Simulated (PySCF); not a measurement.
C6H12SSi2.
Atom-mapped SMILES: `[CH2:1]=[C:2]([CH3:3])[Si@@H:4]([C:5]#[C:6][SiH3:7])[S:8][CH3:9]` (hydrogens: H10, H11 on C1; H12, H13, H14 on C3; H15 on Si4; H16, H17, H18 on Si7; H19, H20, H21 on C9)

Theory: PySCF, PBE0-D3(BJ)/def2-SVP geometry optimisation, gas phase.

Q: List the bond lengths, angles and torsions at this level.

A: 
| bond | length (pm) | order |
| --- | --- | --- |
| C1=C2 | 134.1 | double |
| C2–C3 | 150.1 | single |
| C2–Si4 | 187.5 | single |
| Si4–C5 | 183.9 | single |
| C5≡C6 | 122.5 | triple |
| C6–Si7 | 183.5 | single |
| Si4–S8 | 214.2 | single |
| S8–C9 | 182.3 | single |
| C1–H10 | 109.7 | single |
| C1–H11 | 109.5 | single |
| C3–H12, C3–H13, C3–H14 | 110.2 | single |
| Si4–H15 | 149.0 | single |
| Si7–H16, Si7–H17, Si7–H18 | 149.2 | single |
| C9–H19, C9–H20, C9–H21 | 109.9 | single |

Bonds in one row agree within 1 pm and their mean is given. Orders are formal, as drawn. A selection of angles:
| angle | degrees |
| --- | --- |
| C1–C2–C3 | 123.1 |
| C1–C2–Si4 | 120.0 |
| C3–C2–Si4 | 116.9 |
| C2–Si4–C5 | 109.4 |
| C2–Si4–S8 | 110.1 |
| C5–Si4–S8 | 109.9 |
| Si4–C5–C6 | 178.0 |
| C5–C6–Si7 | 179.3 |
| Si4–S8–C9 | 99.0 |

Dihedral angles: C1–C2–Si4–C5 -4° (synperiplanar); C2–Si4–S8–C9 -60° (synclinal).

The C–Si distances run from 1.835 Å (C6–Si7, drawn single) to 1.875 Å (C2–Si4, drawn single), a spread of 0.040 Å. The C–C distances run from 1.225 Å (C5≡C6, drawn triple) to 1.501 Å (C2–C3, drawn single), a spread of 0.276 Å. Si7 (SiH3 silicon) is tetrahedral (angles from 109.4° to 109.6°). Of the pairs four or more bonds apart, C5···H11 is among the closest relative to their van der Waals radii: 2.67 Å, 92 % of the sum of Bondi's values. Si4 (SiH silicon) is distorted tetrahedral (angles from 104.8° to 112.5°). S8 (sulfur bonded to C and Si) is bent (angle 99.0°).

Point group: C1 (no symmetry element, even within 0.4 Å). Not checked by PBE0-D3(BJ)/def2-SVP frequencies. The numbers are those of one conformer.

Run time: the PBE0-D3(BJ)/def2-SVP geometry optimisation behind this (21 atoms in its input) took 6 min on one thread of Arm Neoverse N1, with a peak memory of 0.93 GiB. The host was shared with other jobs, which can slow a run.
